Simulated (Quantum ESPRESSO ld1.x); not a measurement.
Results of a calculation; reference values are marked as such.
Problem. The mean radii <r> (bohr) of the occupied orbitals of an atom or ion are listed with their occupations. Level of theory: non-relativistic Kohn-Sham, LDA (Slater exchange, VWN5 correlation), spin-unpolarised, spherical densities, point nucleus (ld1.x of Quantum ESPRESSO 7.5).

orbital  occ.      <r>
1s          2  0.01738
2s          2  0.07178
2p          6  0.06049

Name the element and its charge.

Solution. Z = 87, francium, charge +77: Fr77+ in [Ne]. The 1s radius gives Z: for a bare nucleus <r> = 1.5/Z, 0.01724 bohr for Z = 87, and screening makes it slightly larger (0.01738 here). The occupations add up to 10, and the charge is Z minus that.

Cost: the run behind this needed 1.2 s (wall time) on one thread (processor not recorded).
